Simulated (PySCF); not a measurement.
Mean polarisability (bohr³) of eight molecules of H, C, N, O, S and their like: PBE beside PBE0, computed with PySCF for isolated molecules in the bases named; differences from unrounded values. The eight are the first of their class met in an unordered collection, after screening for sound electronic states; none was chosen by its value. Each molecule has one DFT geometry for both levels.

```json
[
 {"molecule": "C2H4OSe, SMILES C1OC[Se]1", "basis": "def2-TZVP", "PBE0": "51.6"},
 {"molecule": "pent-4-yn-2-one (C5H6O), SMILES C#CCC(C)=O", "basis": "def2-TZVP", "PBE0": "59.2"},
 {"molecule": "2-methylidene-3H-selenophene (C5H6Se), SMILES [Se]1C(CC=C1)=C", "basis": "def2-TZVP", "PBE0": "82.9"},
 {"molecule": "C₅H₆O₂, SMILES O=CCC1COC=1", "basis": "def2-TZVP", "PBE0": "63.1"},
 {"molecule": "N-methylbuta-2,3-dien-1-amine (C5H9N), SMILES C=C=CCNC", "basis": "def2-TZVP", "PBE0": "73.9"},
 {"molecule": "C₅H₆O₂, SMILES CC=C1OC=CO1", "basis": "def2-TZVP", "PBE0": "65.5"},
 {"molecule": "C5H7N, SMILES C1=NCC=C1C", "basis": "def2-TZVP", "PBE0": "62.9"},
 {"molecule": "C₅H₆Se, SMILES C=C=C1CC[Se]1", "basis": "def2-TZVP", "PBE0": "90.6"}
]
```

### Question
Estimate the PBE values and say how PBE differs from PBE0 over the set. (The exact figures need the calculation; the answer reports its results.)

### Answer

```tsv
molecule	PBE	difference
C2H4OSe, SMILES C1OC[Se]1	52.8	1.2
pent-4-yn-2-one (C5H6O), SMILES C#CCC(C)=O	61.4	2.3
2-methylidene-3H-selenophene (C5H6Se), SMILES [Se]1C(CC=C1)=C	84.9	2.0
C₅H₆O₂, SMILES O=CCC1COC=1	66.4	3.2
N-methylbuta-2,3-dien-1-amine (C5H9N), SMILES C=C=CCNC	76.3	2.5
C₅H₆O₂, SMILES CC=C1OC=CO1	67.5	2.0
C5H7N, SMILES C1=NCC=C1C	64.7	1.8
C₅H₆Se, SMILES C=C=C1CC[Se]1	92.7	2.1
```
PBE lies below PBE0 in 0 and above it in 8 of the eight; the mean signed difference is 2.1 and the largest 3.2 bohr³.
